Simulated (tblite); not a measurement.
Species: C7H12O2S.
Atom-mapped SMILES: `[CH3:1][CH2:2][C@@H:3]1[CH2:4][C@@H:5]2[O:6][C@H:7]1[O:8][CH2:9][S:10]2` (hydrogens: H11, H12, H13 on C1; H14, H15 on C2; H16 on C3; H17, H18 on C4; H19 on C5; H20 on C7; H21, H22 on C9)

Computed geometry: GFN2-xTB, gas phase.

**Question.** Give the optimised bond lengths and angles.

**Answer.** 
| bond | length (Å) |
| --- | --- |
| C1–C2 | 1.525 |
| C2–C3 | 1.529 |
| C3–C4 | 1.539 |
| C4–C5 | 1.536 |
| C5–O6 | 1.395 |
| O6–C7 | 1.404 |
| C7–O8 | 1.407 |
| O8–C9 | 1.391 |
| C9–S10 | 1.837 |
| C3–C7 | 1.548 |
| C5–S10 | 1.842 |
| C1–H11, C1–H12, C1–H13 | 1.087 |
| C2–H14 | 1.092 |
| C2–H15 | 1.092 |
| C3–H16 | 1.093 |
| C4–H17 | 1.089 |
| C4–H18 | 1.088 |
| C5–H19 | 1.089 |
| C7–H20 | 1.093 |
| C9–H21 | 1.090 |
| C9–H22 | 1.097 |

Bonds in one row agree within 0.01 Å and their mean is given. A selection of angles:
| angle | degrees |
| --- | --- |
| C2–C1–H11 | 110.4 |
| C2–C1–H12 | 111.3 |
| H11–C1–H12 | 108.2 |
| C1–C2–C3 | 111.9 |
| C1–C2–H14 | 109.0 |
| C1–C2–H15 | 110.2 |
| C3–C2–H14 | 108.7 |
| C3–C2–H15 | 109.2 |
| H14–C2–H15 | 107.8 |
| C2–C3–C4 | 113.0 |
| C2–C3–C7 | 111.2 |
| C2–C3–H16 | 108.6 |
| C4–C3–C7 | 102.0 |
| C4–C3–H16 | 112.3 |
| C7–C3–H16 | 109.4 |
| C3–C4–C5 | 103.1 |
| C3–C4–H17 | 111.0 |
| C3–C4–H18 | 113.3 |
| C5–C4–H17 | 109.2 |
| C5–C4–H18 | 111.3 |
| H17–C4–H18 | 108.7 |
| C4–C5–O6 | 105.9 |
| C4–C5–S10 | 111.6 |
| C4–C5–H19 | 115.3 |
| O6–C5–S10 | 108.3 |
| O6–C5–H19 | 109.4 |
| S10–C5–H19 | 106.3 |
| C5–O6–C7 | 104.5 |
| O6–C7–O8 | 111.0 |
| O6–C7–H20 | 108.0 |
| O8–C7–H20 | 104.9 |
| C3–C7–O6 | 104.9 |
| C3–C7–O8 | 113.8 |
| C3–C7–H20 | 114.2 |
| C7–O8–C9 | 115.5 |
| O8–C9–S10 | 113.7 |
| O8–C9–H21 | 107.0 |
| O8–C9–H22 | 112.3 |
| S10–C9–H21 | 106.6 |
| S10–C9–H22 | 107.2 |
| H21–C9–H22 | 109.8 |
| C5–S10–C9 | 94.1 |

Torsions: C1–C2–C3–C4 -70° (synclinal); C2–C3–C4–C5 -117° (anticlinal); C3–C4–C5–O6 23° (synperiplanar); C4–C5–O6–C7 -42° (synclinal); C5–O6–C7–O8 -79° (synclinal); O6–C7–O8–C9 66° (synclinal); C7–O8–C9–S10 -51° (synclinal); O8–C9–S10–C5 43° (synclinal); C2–C3–C7–O6 93° (anticlinal); C4–C5–S10–C9 59° (synclinal).

Of the pairs four or more bonds apart, C3···H22 is among the closest relative to their van der Waals radii: 2.67 Å, 92 % of the sum of Bondi's values. The 6-membered ring C5–O6–C7–O8–C9–S10 has internal angles of 94.1° to 115.5° (sum 647°, against 720° for a flat polygon); it is puckered, 0.27 Å rms from its mean plane, widest ring torsion 79°. O8 (cyclic ether oxygen) is bent (angle 115.5°). The 5-membered ring C3–C4–C5–O6–C7 has internal angles of 102.0° to 105.9° (sum 520°, against 540° for a flat polygon); it is puckered, 0.18 Å rms from its mean plane, widest ring torsion 44°. The C–C distances run from 1.525 Å (C1–C2, drawn single) to 1.548 Å (C3–C7, drawn single), a spread of 0.023 Å.

Point group: C1 (no symmetry element, even within 0.4 Å). Its GFN2-xTB frequencies are all real (lowest 84 cm⁻¹). One conformer, not necessarily the lowest. 2 starts were optimised and ended at 0.00 and 0.84 kcal/mol (GFN2-xTB); the lowest of these is shown.

Wall-clock times with 22 atoms in the input: GFN2-xTB geometry optimisation, 0.45 s; GFN2-xTB harmonic vibrations run, 1 s. They ran on one thread of Arm Neoverse V1. Each time covers all that its run computed. The hosts were shared, so the times are rough.
